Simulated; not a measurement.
Results of a calculation; reference values are marked as such.
All-electron atom: the californium ion Cf+ in [Rn] 5f8.5 7s1 7p1.5 (fractional occupations, a model configuration).

Code: a radial shooting solver on a logarithmic mesh with Libxc functionals. Model: scalar-relativistic Kohn-Sham, r2SCAN, spin-unpolarised, spherical densities, finite nucleus; meta-GGA in the generalised Kohn-Sham scheme; Fermi nuclear charge, rms radius 5.84 fm (estimated from 0.836 A^(1/3) + 0.57 fm).

Energy parts (Ry):
part                        energy
total                  -65832.0949
kinetic                 79585.4104
electron-nucleus      -168511.4026
Hartree                 24152.2782
exchange-correlation    -1058.3810

Orbitals (lengths in bohr, moments of r in powers of bohr; r(90%) holds 90 % of the orbital's charge):
orbital,occ.,eigenvalue (Ry),r(90%),<r^4>,<r>
1s,2,-9970.215,0.0231,1.390e-07,0.01240
2s,2,-1914.859,0.0815,0.00001841,0.05198
2p,6,-1553.445,0.0809,0.00001796,0.04935
3s,2,-495.3948,0.197,0.0006462,0.1342
3p,6,-396.2339,0.210,0.0008123,0.1400
3d,10,-318.1403,0.198,0.0006346,0.1279
4s,2,-132.4666,0.412,0.01262,0.2888
4p,6,-100.0642,0.452,0.01809,0.3136
4d,10,-70.16975,0.479,0.02237,0.3245
4f,14,-39.60489,0.485,0.02341,0.3157
5s,2,-31.34390,0.832,0.2124,0.5910
5p,6,-21.06998,0.947,0.3544,0.6673
5d,10,-10.90343,1.12,0.6840,0.7711
5f,8.5,-1.60270,1.75,4.454,1.109
6s,2,-5.47793,1.82,4.864,1.286
6p,6,-2.97203,2.28,11.80,1.585
7s,1,-0.93420,4.81,227.1,3.335
7p,1.5,-0.54219,6.16,622.4,4.319

The highest occupied level is 7p at -7.377 eV. The electron density at the nucleus is 1.149e+07 e/bohr^3 (large components only). The density falls to 0.001 e/bohr^3 at r = 5.30 bohr.

The run behind this took 0.19 s of wall time on one thread (processor not recorded).
